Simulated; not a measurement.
Q: Coulomb parameter of the 4f shell of the erbium ion Er3+ in the model configuration [Xe] 4f10 6p1, as a second difference U = [E(n + 0.25) + E(n - 0.25) - 2 E(n)] / (0.25)^2 with all orbitals relaxed. "Bare": the charge of the atom changes with n. "Screened": the 6p shell takes up the change at fixed total charge, which measures U(4f,4f) + U(6p,6p) - 2 U(4f,6p). Calculated with a radial shooting solver on a logarithmic mesh with Libxc functionals: scalar-relativistic Kohn-Sham, BLYP, spin-unpolarised, spherical densities, finite nucleus; Fermi nuclear charge, rms radius 5.2516 fm. Estimate both.

A: U(bare) = 20.907 eV, U(screened by 6p) = 10.310 eV, against the Slater integral F0(4f,4f) = 34.570 eV with frozen orbitals.

Cost: 5 timed runs behind this needed 0.12 to 0.14 s of wall time each (median 0.12 s), on one thread (processor not recorded).
